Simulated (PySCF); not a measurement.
Al2(mu-Cl)2(Me)4 (C₄H₁₂Al₂Cl₂), SMILES [Al]([CH3])([CH3])[Cl].[CH3][Al]([CH3])[Cl] (of the two monomers; the molecule is their bridged dimer), neutral, multiplicity 1.

Geometry: PBE0-D3(BJ)/def2-SVP. The isomer is the one that the SMILES or the coordinates give; other isomers of the formula were not compared.

Computed with PySCF 2.14.0 with TDA-LC-ωPBE/def2-SVP.

Vertical excitations.  State labels are in the subgroup C2v.

Q: List the lowest excited states. (The exact figures need the calculation; the answer reports its results.)

A: 
```json
[
 {"state": "S1", "symmetry": "B2", "energy (eV)": "7.77", "λ (nm)": "160", "f": "0.000", "main pairs": "HOMO→LUMO 81 %, HOMO−1→LUMO+6 16 %"},
 {"state": "S2", "symmetry": "A2", "energy (eV)": "8.02", "λ (nm)": "155", "f": "0.000", "main pairs": "HOMO−1→LUMO 73 %, HOMO→LUMO+6 24 %"},
 {"state": "S3", "symmetry": "B1", "energy (eV)": "8.39", "λ (nm)": "148", "f": "0.000", "main pairs": "HOMO→LUMO+2 56 %, HOMO−1→LUMO+1 27 %, HOMO−1→LUMO+3 12 %"},
 {"state": "S4", "symmetry": "A1", "energy (eV)": "8.48", "λ (nm)": "146", "f": "0.377", "main pairs": "HOMO→LUMO+1 44 %, HOMO−1→LUMO+2 39 %, HOMO→LUMO+3 11 %"},
 {"state": "S5", "symmetry": "A1", "energy (eV)": "8.83", "λ (nm)": "140", "f": "0.153", "main pairs": "HOMO→LUMO+3 43 %, HOMO→LUMO+1 26 %, HOMO−1→LUMO+5 14 %"},
 {"state": "S6", "symmetry": "A2", "energy (eV)": "8.91", "λ (nm)": "139", "f": "0.000", "main pairs": "HOMO−2→LUMO 87 %"},
 {"state": "S7", "symmetry": "B1", "energy (eV)": "8.96", "λ (nm)": "138", "f": "0.000", "main pairs": "HOMO→LUMO+5 37 %, HOMO−1→LUMO+1 33 %, HOMO−1→LUMO+3 18 %"},
 {"state": "S8", "symmetry": "B1", "energy (eV)": "9.29", "λ (nm)": "133", "f": "0.369", "main pairs": "HOMO−2→LUMO+1 51 %, HOMO−1→LUMO+4 19 %, HOMO−3→LUMO+2 11 %, HOMO→LUMO+7 11 %"},
 {"state": "S9", "symmetry": "A1", "energy (eV)": "9.45", "λ (nm)": "131", "f": "0.000", "main pairs": "HOMO−2→LUMO+2 30 %, HOMO−3→LUMO+1 28 %, HOMO→LUMO+4 26 %, HOMO−1→LUMO+7 10 %"},
 {"state": "S10", "symmetry": "A1", "energy (eV)": "9.76", "λ (nm)": "127", "f": "0.002", "main pairs": "HOMO−4→LUMO 72 %"},
 {"state": "T1", "symmetry": "B2", "energy (eV)": "7.38", "λ (nm)": "168", "f": "0", "main pairs": "HOMO→LUMO 76 %, HOMO−1→LUMO+6 19 %"},
 {"state": "T2", "symmetry": "A2", "energy (eV)": "7.56", "λ (nm)": "164", "f": "0", "main pairs": "HOMO−1→LUMO 69 %, HOMO→LUMO+6 26 %"},
 {"state": "T3", "symmetry": "A1", "energy (eV)": "7.70", "λ (nm)": "161", "f": "0", "main pairs": "HOMO→LUMO+1 55 %, HOMO−1→LUMO+2 22 %"},
 {"state": "T4", "symmetry": "B1", "energy (eV)": "7.76", "λ (nm)": "160", "f": "0", "main pairs": "HOMO−1→LUMO+1 44 %, HOMO→LUMO+2 33 %"}
]
```
Triplets are in the Tamm–Dancoff approximation.
Roots above 9.3 eV, the ΔSCF ionisation energy, lie in the ionisation continuum and depend on the basis.
